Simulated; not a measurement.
`[CH3][Al]([CH3])[OH]` + H–F → `[CH3][Al]([CH3])[F]` + H₂O at 298.15 K and 1 bar (ligand exchange at the Al–O bond).

Gas-phase electronic energies from the program, PBE0-D4/def2-TZVP geometries. CCSD(T)/CBS adds triple-zeta CCSD(T) − MP2 to the extrapolated MP2 energy (def2 sets, frozen cores). This one scheme is used for every species. One conformer a species, not always the lowest.

```tsv
species	CCSD(T)/CBS energy (Eh)	H − E (kJ/mol)	S (J/(mol·K))
`[CH3][Al]([CH3])[OH]`	-397.58789	244.7	364.7
H–F	-100.39570	33.5	173.6
`[CH3][Al]([CH3])[F]`	-421.62460	213.8	362.5
H₂O	-76.37941	66.4	188.7
```

H − E and S are ideal-gas, rigid-rotor, harmonic terms from PBE0-D4/def2-TZVP, for one conformer and one mirror image of each species. 1 Eh = 2625.50 kJ/mol, R = 8.31446 J/(mol·K).

By hand: ΔE, ΔH, ΔS and ΔG.

ΔE = (-421.62460) + (-76.37941) − (-397.58789) − (-100.39570) = -0.02042 Eh = -53.6 kJ/mol. Δ(H − E) = 213.8 + 66.4 − 244.7 − 33.5 = 2.0, so ΔH = -51.6 kJ/mol. ΔS = 362.5 + 188.7 − 364.7 − 173.6 = 12.9 J/(mol·K). ΔG = -51.6 − 298.15 × (12.9)/1000 = -55.4 kJ/mol.

By hand: the equilibrium constant, and the temperature at which ΔG would vanish if ΔH and ΔS stayed fixed.

log₁₀ K = −ΔG/(RT ln 10) = 9.7. ΔH and −TΔS have one sign here, so there is no such temperature.

The number of gas molecules stays the same, so ΔS is small and ΔH decides. A doubt of 5 kJ/mol in ΔE shifts log₁₀ K by 0.9 here. Other conformers and mirror images would add mixing entropy, several J/(mol·K) or more a flexible species. Modes under 60 cm⁻¹, often nearly free rotors, make the harmonic entropy too high. These are equilibria of isolated gas molecules and say nothing of rates. Largest T1 diagnostic: 0.011 (customary marks: 0.02 for closed shells, 0.045 for open ones).

ΔS is within the doubt of such terms, so its sign, and with it that verdict, could turn.

Wall-clock times of runs on species here (2 to 11 atoms): PBE0-D4/def2-TZVP relaxation (4 runs), 0.76 s to 1.9 min each; PBE0-D4/def2-TZVP vibrational analysis (4 runs), 0.8 s to 4.7 min each. They ran on 2 threads (processor not recorded). The program was a development build.
